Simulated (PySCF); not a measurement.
Rows and methods have been separated. Pair them.

Compound: C₂H₁₀N₂Si.
SMILES: `CCN[SiH2]N`

The closed-shell ground state was solved 7 times with PySCF (density fitting, gas phase), always in the pcSseg-1 basis (142 functions), with these functionals: B97-2, BHandHLYP, BP86, HF, LC-wPBE, mPW1PW91 and wB97X-D. Geometry: PBE0-D3(BJ)/def2-SVP, one conformer, isolated molecule.

```tsv
row	total energy (Eh)	HOMO (eV)	LUMO (eV)	dipole (D)
P	-481.1184	-7.89	2.07	0.83
Q	-481.2707	-5.36	0.41	1.00
R	-481.0432	-9.36	3.51	0.83
S	-481.1766	-8.49	3.07	0.88
T	-479.3897	-9.95	4.33	0.77
U	-481.2065	-6.64	1.29	0.88
V	-481.1834	-6.35	1.29	0.89
```

Task: Which functional belongs to which row?

Result: P = BHandHLYP, Q = BP86, R = LC-wPBE, S = wB97X-D, T = HF, U = mPW1PW91, V = B97-2. By rising HOMO–LUMO gap: BP86 (GGA) 5.77 eV; B97-2 (global hybrid, 21 % exact exchange) 7.64 eV; mPW1PW91 (global hybrid, 25 % exact exchange) 7.93 eV; BHandHLYP (global hybrid, 50 % exact exchange) 9.96 eV; wB97X-D (range-separated hybrid) 11.56 eV; LC-wPBE (range-separated hybrid) 12.87 eV; HF (all exact exchange) 14.28 eV. Total energies of different functionals aren't bounds to one another; each is stationary for its own functional.

Shape of the structure used: `[CH3:1][CH2:2][NH:3][SiH2:4][NH2:5]`: C1–C2–N3–Si4 -92°, C2–N3–Si4–N5 -151°, H–N5–Si4–N3 -151°, H–N5–Si4–N3 61°.

wB97X-D is run here without its empirical dispersion term; that term would change no orbital, density or response property at a fixed geometry.

Wall times with 15 atoms in the input: HF/pcSseg-1 NMR shielding, 7.1 s; mPW1PW91/pcSseg-1 NMR shielding, 12 s; B97-2/pcSseg-1 NMR shielding, 12 s; BHandHLYP/pcSseg-1 NMR shielding, 12 s; wB97X-D/pcSseg-1 NMR shielding, 17 s; LC-wPBE/pcSseg-1 NMR shielding, 23 s; BP86/pcSseg-1 NMR shielding, 24 s. They ran on one thread of Arm Neoverse V1 or Intel Xeon Platinum 8259CL. This isn't a like-for-like benchmark. The hosts were shared with other jobs.
